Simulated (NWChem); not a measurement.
|  | SMILES | formula | geometry optimised at |
|---|---|---|---|
| A | Cl[SiH](Cl)O | SiH2OCl2 | PBE0/def2-SVP |
| B | O[Si](Cl)(Cl)Br | SiHOBrCl2 | PBE0/def2-SVP |
| C | F[SiH]1COC1 | C2H5FOSi | PBE0/def2-SVP |
| D | CN[SiH3] | CH7NSi | PBE0/def2-SVP |

Rank by solvation free energy in water, lowest first, as NWChem gives it at PBE0/def2-SVP with SMD on gas-phase geometries. Flexible species stand in one conformer each, which need not be the lowest.

B (-4.6 kcal/mol), A (-3.9 kcal/mol), C (-1.8 kcal/mol), D (0.8 kcal/mol)
